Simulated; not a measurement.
Q: Coherent X-ray form factor from a spherical all-electron density. All-electron calculation, Dirac Kohn-Sham, exchange-only PBE, spin-unpolarised, spherical densities, finite nucleus; Fermi nuclear charge, rms radius of each element as measured or else 0.836 A^(1/3) + 0.57 fm. Program: a radial shooting solver on a logarithmic mesh with Libxc functionals.

sin(theta)/lambda (1/angstrom),f0 (electrons)
0.05,53.950
0.1,53.801
0.15,53.553
0.2,53.210
0.25,52.772
0.3,52.245
0.4,50.938
0.5,49.329
0.6,47.464
0.8,43.182
1,38.531
1.25,32.801
1.5,27.698
2,20.313

The species is in the configuration that NIST lists as its ground one. Which atom or ion scatters so?

A: The mendelevium ion Md47+, [Kr] 4d10 4f8. Extrapolating in s^2 from the first two rows gives f0(0) = 54.0, near the electron count 54; among species with that count, the fall with angle is slower the higher Z, and the table is that of Z = 101; from so few rows the species is fixed only to a neighbour or two.

Cost: the run behind this took 0.15 s of wall time on one thread (processor not recorded).
